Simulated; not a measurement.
Removal energies from the berkelium ion Bk2+, [Rn] 5f(5/2: 6, 7/2: 3), by Delta-SCF beside the eigenvalue of the level emptied. All-electron calculation, Dirac Kohn-Sham, PBE, spin-unpolarised, spherical densities, finite nucleus; Fermi nuclear charge, rms radius of each element as measured or else 0.836 A^(1/3) + 0.57 fm. Program: a radial shooting solver on a logarithmic mesh with Libxc functionals. Sub-shells are occupied by j as written (lower j first in brackets).

removed from                         final configuration  Delta-SCF (eV)  -eigenvalue (eV)
5f7/2                            [Rn] 5f(5/2: 6, 7/2: 2)          23.422            16.571
5f5/2                            [Rn] 5f(5/2: 5, 7/2: 3)          24.991            18.030
6p3/2         [Hg] 5f(5/2: 6, 7/2: 3) 6p(1/2: 2, 3/2: 3)          40.626            34.870
6p1/2         [Hg] 5f(5/2: 6, 7/2: 3) 6p(1/2: 1, 3/2: 4)          53.337            47.008

Timing: 5 timed runs behind this took 0.2 to 0.25 s of wall time each (median 0.21 s), on one thread (processor not recorded).
